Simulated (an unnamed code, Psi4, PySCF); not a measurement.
Molecule: C$_{2}$H$_{9}$Si$_{2}$, net charge 0, doublet state. SMILES: [CH2][SiH2]C[SiH3]
Geometry: optimised at B3LYP-D3(BJ)/def2-TZVP (unnamed code).

Property: size of the dipole moment, in D. Terms: non-relativistic; 6-31G* and kin with 6d, 5d where marked; dispersion terms only where a functional's name holds one; 6-311+G** with 5d, 6d on Na to Ar in the unnamed code; open shells spin-unrestricted; LANL2DZ with its own core potentials from Na on; spin-orbit terms left out. First-principles rows: single points at B3LYP-D3(BJ) geometries (unnamed code).

```
level              program  size of the dipole moment (D)
-----------------  -------  -----------------------------
SVWN5/6-31G*       unnamed                           1.48
PBE/LANL2DZ        unnamed                           1.02
PBE/6-311+G**      unnamed                           1.25
BP86/def2-SVP        PySCF                           1.34
B3LYP/6-31G*       unnamed                           1.45
B3LYP/6-31G**      unnamed                           1.41
wB97X-D/6-311+G**     Psi4                           1.28
```

No value to compare with is used here. The 7 habitual levels span 1.02 (PBE/LANL2DZ) to 1.48 D (SVWN5/6-31G*).

The levels are drawn from those run, B3LYP/6-31G* more often than the rest, none by its result; left out are runs that failed, that the program found above a lower state of the same kind, or whose <S^2> lies over 0.5 above the pure value.
